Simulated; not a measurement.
Values are calculated unless marked as measured or tabulated.
The hassium ion Hs3+, 105 electrons, occupied as [Rn] 5f14 6d5 (not the ground configuration).

Code: a radial shooting solver on a logarithmic mesh with Libxc functionals. Model: Dirac Kohn-Sham, PBE, spin-unpolarised, spherical densities, finite nucleus; open shells fill j = l - 1/2 first; Fermi nuclear charge, rms radius 5.97 fm (estimated from 0.836 A^(1/3) + 0.57 fm).

Energy parts (eV):
total: -1166261.07
kinetic: 1601176.15
electron-nucleus: -3168037.78
Hartree: 418340.02
exchange-correlation: -17739.45

Orbitals (lengths in bohr, moments of r in powers of bohr):
orbital	occ.	eigenvalue (eV)	<r^4>	<1/r>	<r>
1s1/2	2	-173501.8	7.873e-08	169.8	0.01052
2s1/2	2	-34650.76	9.692e-06	44.90	0.04319
2p1/2	2	-33701.98	5.157e-06	45.29	0.03386
2p3/2	4	-24870.03	0.00001385	27.52	0.04655
3s1/2	2	-9201.745	0.0003470	15.89	0.1139
3p1/2	2	-8743.015	0.0002824	15.89	0.1056
3p3/2	4	-6625.825	0.0005761	11.16	0.1282
3d3/2	4	-5905.982	0.0003495	11.06	0.1095
3d5/2	6	-5527.706	0.0004208	10.30	0.1158
4s1/2	2	-2587.241	0.006579	6.783	0.2447
4p1/2	2	-2365.786	0.006393	6.698	0.2404
4p3/2	4	-1771.722	0.01185	5.086	0.2822
4d3/2	4	-1425.652	0.01140	4.917	0.2741
4d5/2	6	-1326.037	0.01329	4.648	0.2855
4f5/2	6	-870.8311	0.01128	4.427	0.2655
4f7/2	8	-841.9927	0.01212	4.326	0.2708
5s1/2	2	-661.9495	0.09905	3.118	0.4883
5p1/2	2	-565.3215	0.1099	3.013	0.4981
5p3/2	4	-400.7568	0.2049	2.387	0.5824
5d3/2	4	-259.7613	0.2852	2.177	0.6224
5d5/2	6	-236.0039	0.3374	2.066	0.6490
6s1/2	2	-132.3973	1.966	1.346	1.028
6p1/2	2	-99.8985	2.776	1.230	1.111
5f5/2	6	-73.4925	0.9602	1.649	0.7927
6p3/2	4	-69.2803	6.141	0.9633	1.352
5f7/2	8	-68.9997	1.074	1.605	0.8132
6d3/2	4	-33.4672	21.11	0.7146	1.787
6d5/2	1	-31.0915	26.35	0.6714	1.890

The highest occupied level is 6d5/2 at -31.092 eV. The density falls to 0.001 e/bohr^3 at r = 3.62 bohr.

Run on one thread of a shared host, so times are rough (Arm Neoverse V2): 0.2 s of CPU time, 0.2 s wall, 15 iterations on 2259 mesh points.
